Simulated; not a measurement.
Reactions of CH6InP (`[CH3][InH][PH2]`).

Computed with an electronic-structure code on PBE0-D4/def2-TZVP structures; ΔE is electronic, products minus reactants. CCSD(T)/CBS adds triple-zeta CCSD(T) − MP2 to the extrapolated MP2 energy (def2 sets, frozen cores). This one scheme is used for every species. Elements past krypton have def2 core potentials. For Ga, In outer-core shells are correlated without core-valence functions, which leaves a few kJ/mol of doubt a bond. Scalar relativity is left out up to krypton. Each species was taken in one conformer, which may not be the lowest.

```
                                                            reaction  CCSD(T)/CBS(def2) (kJ/mol)
                 `[CH3][InH][PH2]` + `CCO` → `CC[O][InH][CH3]` + PH₃                          11
          `[CH3][InH][PH2]` + `N=C(O)O` → `OC(O)=NP` + `[CH3][InH2]`                          78
                        `[CH3][InH][PH2]` + H₂ → `[CH3][InH2]` + PH₃                          44
                  `[CH3][InH][PH2]` + CH₃OH → `C[O][InH][CH3]` + PH₃                          15
                      `[CH3][InH][PH2]` + PH₃ → `PP` + `[CH3][InH2]`                          63
         `[CH3][InH][PH2]` + `O[SiH3]` → `[CH3][InH][O][SiH3]` + PH₃                           ?
`[CH3][InH][PH2]` + `[AlH2][SiH3]` → `[AlH2][SiH2]P` + `[CH3][InH2]`                           ?
                  `[CH3][InH][PH2]` + `NCS` → `NCSP` + `[CH3][InH2]`                           ?
        `[CH3][InH][PH2]` + `[GaH3]` → `[PH2][GaH2]` + `[CH3][InH2]`                           8
                    `[CH3][InH][PH2]` + H₂S → `[CH3][InH][SH]` + PH₃                         -49
```

Q: Fill in the missing values. (Estimate.)

A: the program gave: `[CH3][InH][PH2]` + `O[SiH3]` → `[CH3][InH][O][SiH3]` + PH₃: -14.6 kJ/mol; `[CH3][InH][PH2]` + `[AlH2][SiH3]` → `[AlH2][SiH2]P` + `[CH3][InH2]`: +41.0 kJ/mol; `[CH3][InH][PH2]` + `NCS` → `NCSP` + `[CH3][InH2]`: +37.2 kJ/mol.

Largest T1 diagnostic: 0.015, for `C[O][InH][CH3]`.

Wall times of runs on species here (2 to 14 atoms): PBE0-D4/def2-TZVP relaxation (21 runs), 0.15 to 65 s each on 2 to 4 threads, plus one NVIDIA H100 GPU for 2 of the runs; PBE0-D4/def2-TZVP vibrational analysis (21 runs), 0.15 s to 3.4 min each on 2 to 4 threads, plus one NVIDIA H100 GPU for 2 of the runs. They ran on various AMD EPYC, Arm Neoverse and Intel Xeon processors (where recorded). Some hosts and some GPUs were shared, so the times are rough. The program was a development build.
